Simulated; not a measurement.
Values are calculated unless marked as measured or tabulated.
Kinetic energies: the exact non-interacting value of the Kohn-Sham orbitals and orbital-free approximations, as 100 (|E| - |E exact|)/|E exact|, negative where the magnitude is too small. Species: P4+ [Ne] 3s1; Cu [Ar] 3d10 4s1; Re [Xe] 4f14 5d5 6s2; Ge2+ [Ar] 3d10 4s2; No [Rn] 5f14 7s2. Level of theory: non-relativistic Kohn-Sham, exchange-only PBE, spin-polarised, spherical densities, point nucleus (a radial shooting solver on a logarithmic mesh with Libxc functionals). Every spin shell is full or empty, so the densities are truly spherical. Functionals are evaluated on that one density, not self-consistently.

| functional | P4+ | Cu | Re | Ge2+ | No |
|---|---|---|---|---|---|
| exact (hartree) | 336.600 | 1638.96 | 15783.7 | 2074.34 | 32788.0 |
| Thomas-Fermi | -7.41 | -6.46 | -4.75 | -6.18 | -4.26 |
| TF + vW/9 | -0.42 | -0.91 | -0.73 | -0.81 | -0.63 |
| TF + vW/5 | +5.17 | +3.53 | +2.49 | +3.48 | +2.26 |
| revAPBEK | +0.74 | +0.19 | +0.16 | +0.27 | +0.18 |
| Perdew 92 | -0.40 | -0.90 | -0.72 | -0.80 | -0.63 |
| Thakkar | +0.06 | -0.58 | -0.79 | -0.52 | -0.84 |
| DePristo-Kress | +0.17 | -0.23 | -0.23 | -0.14 | -0.20 |
| Ernzerhof | +0.33 | -0.52 | -0.51 | -0.44 | -0.45 |

Time and hardware: 5 timed runs behind this took 0.17 to 0.53 s of wall time each (median 0.29 s), on one thread (processor not recorded).
